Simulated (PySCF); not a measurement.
These 2 structures share the formula C6H12O3. Computed with PySCF 2.14.0, PBE0-D3(BJ)/def2-SVP geometry optimisation, gas phase. Energies are electronic, without zero-point or thermal terms, for one conformer each. No frequencies were run at this level. Point groups hold within 0.08 Å.

Problem. Rank from lowest to highest electronic energy at this level (kJ/mol).
A. `[CH3:1][CH2:2][O:3][CH2:4][CH2:5][O:6][C:7]([CH3:8])=[O:9]` with C1–C2–O3–C4 83°, C2–O3–C4–C5 92°, O3–C4–C5–O6 -175°, C4–C5–O6–C7 -84°, C5–O6–C7–C8 179° (2-ethoxyethyl acetate)
B. `[CH3:1][CH2:2][CH2:3][O:4][C:5](=[O:6])[C@H:7]([CH3:8])[OH:9]` with C1–C2–C3–O4 177°, C2–C3–O4–C5 84°, C3–O4–C5–O6 0°, O4–C5–C7–C8 -56°, C5–C7–O9–H -3°

Solution. B (0.0), A (54.9).

As drawn, the lower has an O–H bond, which the higher lacks.

| SMILES | E (Eh) | E rel (kJ/mol) | dipole (D) | point group | A, B, C (MHz) |
| --- | --- | --- | --- | --- | --- |
| CCCOC(=O)[C@H](C)O | -460.70595 | 0.0 | 3.05 | C1 | 4056, 751.1, 679.6 |
| CCOCCOC(C)=O | -460.68505 | 54.9 | 2.88 | C1 | 4702, 609.9, 591.7 |

Problem. How do the relative energies change in single points at PBE0/pcSseg-1 (no added dispersion term) on the same geometries?

Solution. 
| SMILES | PBE0-D3(BJ)/def2-SVP (kJ/mol) | PBE0/pcSseg-1 (kJ/mol) | shift |
| --- | --- | --- | --- |
| CCCOC(=O)[C@H](C)O | 0.0 | 0.0 | 0.0 |
| CCOCCOC(C)=O | 54.9 | 50.0 | -4.9 |

Each column counts from its own lowest isomer. The order is unchanged; the largest shift is 4.9 kJ/mol.

Wall time of the runs with 21 atoms in the input: PBE0/pcSseg-1 NMR shielding (2 runs), 36 to 61 s each; PBE0-D3(BJ)/def2-SVP geometry optimisation (2 runs), 3.4 to 4.9 min each. They ran on one thread of Arm Neoverse N1 (where recorded). Each time covers all that its run computed. Some hosts were shared with other jobs, which can slow a run.
